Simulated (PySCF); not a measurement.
Isomers C7H13OP:

A. `InChI=1S/C7H13OP/c1-6-9(5,8)7(2,3)4/h1H,2-5H3/t9-/m1/s1`
B. SMILES C[C@@H]1CC[P@@]1(=O)C1CC1
C. SMILES C1=C(C)[P@@]1(=O)C(C)(C)C
D. SMILES CCP1CCC(=O)CC1

Spectrum 1. $^{1}$H NMR (300 MHz, computed): δ 2.60 (m, 1H), 2.27 (m, 1H), 2.26 (m, 1H), 2.24 (m, 1H), 1.75 (m, 1H), 1.28 (m, 3H), 0.93 (m, 1H), 0.88 (m, 1H), 0.63 (m, 1H), 0.62 (m, 1H), 0.51 (m, 1H). $^{13}$C{$^{1}$H} NMR (computed): δ 48.0 (CH), 36.5 (CH2), 25.7 (CH2), 15.3 (CH3), 14.9 (CH), 2.5 (CH2), 2.4 (CH2).

Spectrum 2. $^{1}$H NMR (300 MHz, computed): δ 8.73 (m, 1H), 2.49 (m, 3H), 1.22 (m, 9H). $^{13}$C{$^{1}$H} NMR (computed): δ 181.3 (C), 160.0 (CH), 42.0 (C), 27.8 (CH3), 19.9 (CH3).

Spectrum 3. $^{1}$H NMR (300 MHz, computed): δ 2.52 (m, 4H), 1.80 (m, 4H), 1.44 (m, 2H), 1.20 (m, 3H). $^{13}$C{$^{1}$H} NMR (computed): δ 214.7 (C), 43.0 (CH2), 34.5 (CH2), 30.6 (CH2), 12.6 (CH3).

Spectrum 4. $^{1}$H NMR (300 MHz, computed): δ 2.29 (m, 1H), 1.48 (m, 3H), 1.22 (m, 9H). $^{13}$C{$^{1}$H} NMR (computed): δ 97.8 (CH), 85.7 (C), 37.7 (C), 24.3 (CH3), 17.1 (CH3).

Theoretical values (PySCF 2.14): GIAO PBE0/pcSseg-1 shieldings, structure optimised with GFN2-xTB. One conformer, equivalent nuclei averaged, no solvent model, non-relativistic.

Scale: TMS for $^{1}$H, $^{13}$C (reference shieldings calculated alike). Splittings of carbon signals by F and P are missing where no couplings were computed. Where no couplings were computed, multiplicities follow the n + 1 count of equivalent neighbours, and m marks all less simple cases (inequivalent or close neighbours, rings, F or P nearby). Shifts are as computed. Against solution values, carbons near 30 ppm lie about +3 ppm off and those near 130 ppm about +5 ppm. Of 1211 compounds with measured shifts, 218 miss one by over three times the rms of a fit or turn the order of signals round; such compounds aren't used in these exercises.

Match each spectrum to its structure.

Answers

1–B, 2–C, 3–D, 4–A.

- Spectrum 1 (B): 7 $^{13}$C signals; δC 25.7 is an sp3 CH2 in a ring; δC 15.3 is a methyl carbon.
- Spectrum 2 (C): 5 $^{13}$C signals; δC 160.0 is an alkene CH; δC 27.8 is a methyl carbon.
- Spectrum 3 (D): 5 $^{13}$C signals; δC 214.7 is a ketone carbonyl carbon; δC 43.0 is an sp3 CH2 α to a carbonyl.
- Spectrum 4 (A): 5 $^{13}$C signals; δC 97.8 is a terminal alkyne carbon; δC 85.7 is an alkyne carbon.

Timing: 4 timed runs behind this (PBE0/pcSseg-1 NMR shielding; inputs of 22 atoms) took 42 s to 2.3 min of wall time each, on one thread of Intel Xeon 6975P-C (where recorded). Some hosts were shared, so the times are rough.
